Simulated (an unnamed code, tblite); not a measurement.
Removing and adding an electron: Hg(OMe)2 (C₂H₆HgO₂). Total charge 0; singlet. Geometry: PBE-D4/def2-SVP. The unnamed code, gas phase; energy differences of separate SCF runs; the oxidised species was run as a doublet alone; the reduced species was run as a doublet alone.

```xyz
11

Hg   -0.1740    0.3619   -0.6029
O    -1.0572    1.8561    0.3901
C    -1.7642    1.5566    1.5744
H    -1.1260    1.1448    2.3945
H    -2.6213    0.8536    1.4309
H    -2.1904    2.5158    1.9466
O     0.6471   -0.9943   -1.8214
C     1.8153   -1.6632   -1.3971
H     1.6726   -2.2973   -0.4876
H     2.6846   -0.9878   -1.2027
H     2.1136   -2.3462   -2.2249
```

In the def2 sets Hg takes a core potential; there is no spin–orbit coupling. The xTB rows come from tblite. HSE06 is defined as in plane-wave codes, on full-range PBE exchange.

**Question.** Estimate orbital energies and vertical ionisation energies and electron affinities at: GFN1-xTB; GFN2-xTB; PBE-D4/def2-TZVP; PBE-D4/def2-TZVPD; PBE0-D4/def2-TZVP; PBE0-D4/def2-TZVPD; HSE06-D4/def2-TZVP; HSE06-D4/def2-TZVPD.

**Answer.** 
```json
{"level": "GFN1-xTB", "−HOMO (eV)": "12.14", "vertical IE (eV)": "14.92", "−LUMO (eV)": "8.50", "vertical EA (eV)": "5.35", "HOMO–LUMO gap (eV)": "3.64", "IE − EA (eV)": "9.56", "remarks": "–"}
{"level": "GFN2-xTB", "−HOMO (eV)": "11.13", "vertical IE (eV)": "13.89", "−LUMO (eV)": "8.18", "vertical EA (eV)": "4.98", "HOMO–LUMO gap (eV)": "2.95", "IE − EA (eV)": "8.91", "remarks": "–"}
{"level": "PBE-D4/def2-TZVP", "−HOMO (eV)": "5.84", "vertical IE (eV)": "8.74", "−LUMO (eV)": "2.42", "vertical EA (eV)": "–", "HOMO–LUMO gap (eV)": "3.43", "IE − EA (eV)": "–", "remarks": "–"}
{"level": "PBE-D4/def2-TZVPD", "−HOMO (eV)": "5.90", "vertical IE (eV)": "–", "−LUMO (eV)": "2.48", "vertical EA (eV)": "0.01", "HOMO–LUMO gap (eV)": "3.41", "IE − EA (eV)": "–", "remarks": "HOMO above zero (-1 doublet)"}
{"level": "PBE0-D4/def2-TZVP", "−HOMO (eV)": "7.40", "vertical IE (eV)": "9.29", "−LUMO (eV)": "1.46", "vertical EA (eV)": "–", "HOMO–LUMO gap (eV)": "5.94", "IE − EA (eV)": "–", "remarks": "–"}
{"level": "PBE0-D4/def2-TZVPD", "−HOMO (eV)": "7.44", "vertical IE (eV)": "–", "−LUMO (eV)": "1.54", "vertical EA (eV)": "-0.08", "HOMO–LUMO gap (eV)": "5.90", "IE − EA (eV)": "–", "remarks": "HOMO above zero (-1 doublet)"}
{"level": "HSE06-D4/def2-TZVP", "−HOMO (eV)": "6.99", "vertical IE (eV)": "9.24", "−LUMO (eV)": "1.84", "vertical EA (eV)": "–", "HOMO–LUMO gap (eV)": "5.16", "IE − EA (eV)": "–", "remarks": "–"}
{"level": "HSE06-D4/def2-TZVPD", "−HOMO (eV)": "7.03", "vertical IE (eV)": "–", "−LUMO (eV)": "1.91", "vertical EA (eV)": "-0.08", "HOMO–LUMO gap (eV)": "5.12", "IE − EA (eV)": "–", "remarks": "HOMO above zero (-1 doublet)"}
```

   A HOMO above zero means that the electron is unbound at that level or that self-interaction error raises the level; the energy of removing that electron tells which. Raw xTB energy differences between charge states are shifted by several eV; the methods need an empirical correction for them. A negative affinity means that the extra electron isn't bound; its size then hangs on the basis.

Cost (inputs of 11 atoms), wall time on Intel Xeon Platinum 8259CL: PBE-D4/def2-TZVP single point in the unnamed code (2 runs), 2.1 to 4.8 s each on 4 threads; PBE-D4/def2-TZVPD single point in the unnamed code (2 runs), 3.6 to 7.5 s each on 4 threads; PBE0-D4/def2-TZVPD single point in the unnamed code (2 runs), 4.9 to 13 s each on 4 threads; PBE0-D4/def2-TZVP single point in the unnamed code (2 runs), 3.4 to 18 s each on 4 threads. Each time covers all that its run computed. The hosts were shared with other jobs. The unnamed code was a development build.
